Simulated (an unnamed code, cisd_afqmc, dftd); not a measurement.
Species: PN, charge 0, singlet. PN (azanylidynephosphane, SMILES N#P).
B3LYP-D3(BJ)/def2-TZVP minimum from the unnamed code:
```xyz
2

N      0.0000     0.0000    -1.0110
P      0.0000     0.0000     0.4718
```
Charge 0, spin multiplicity 1.

Wanted: enthalpy of formation at 298 K (by atomisation, with harmonic B3LYP-D3(BJ) thermal terms and the atoms' measured values of the G2/97 table; no spin-orbit terms), in kJ/mol. Open shells are spin-unrestricted; no spin-orbit coupling. Correlated methods leave the cores frozen. Rows without X2C or -DK are non-relativistic. The Monte Carlo rows (phaseless AFQMC, CISD trial, step 0.005/hartree) carry one-sigma bars that omit the constraint's bias. Outlying blocks are dropped, and bars are widened where a walk drifts. Over all cases where full CI ran beside it in this data, AFQMC minus full CI had a median of +0.1 mEh and passed +0.4 mEh in a tenth of the cases. CBS(X,Y): correlation extrapolated as X^-3, Hartree-Fock from the larger set (Q,5: extrapolated as (X+1)exp(-9√X)). A bracket is a step between two methods taken in the basis named. The functionals are non-relativistic, so their misses hold any scalar relativity. 'core' is core correlation in cc-pwCVTZ (1s frozen past Ne), 'X2C' scalar relativity in cc-pVTZ-DK, both at CCSD(T). The restricted determinant of NP (N#P, singlet) is unstable towards broken spin symmetry in at least one set run.

```tsv
level	program	enthalpy of formation at 298 K (kJ/mol)	difference against the last row
PBE/def2-TZVPD	unnamed code	141.4	-39.3
PBE0-D3(BJ)/def2-TZVPD	unnamed code + dftd3	213.3	32.6
r2SCANh-D4/def2-TZVPD	unnamed code + dftd4	237.3	56.6
CCSD(T)/CBS(cc-pV(Q+d)Z,cc-pV(5+d)Z) + core + X2C	unnamed code	183.1	2.4
CCSDT(Q)/cc-pV(T+d)Z	unnamed code	229.8	49.1
AFQMC/CISD/cc-pV(D+d)Z	cisd_afqmc	298.7 ± 1.1	118.0
AFQMC/CISD/cc-pV(T+d)Z	cisd_afqmc	232.3 ± 0.9	51.6
AFQMC/CISD/cc-pV(Q+d)Z	cisd_afqmc	206.4 ± 2.1	25.7
CCSD(T)/CBS(cc-pV(Q+d)Z,cc-pV(5+d)Z) + [CCSDT(Q) - CCSD(T)]/cc-pV(5+d)Z + core + X2C	unnamed code	179.5	-1.2
CCSD(T)/CBS(cc-pV(Q+d)Z,cc-pV(5+d)Z) + [CCSDT(Q) - CCSD(T)]/cc-pV(5+d)Z + [CCSDTQ - CCSDT(Q)]/cc-pV(D+d)Z + core + X2C	unnamed code	180.7	0.0
```
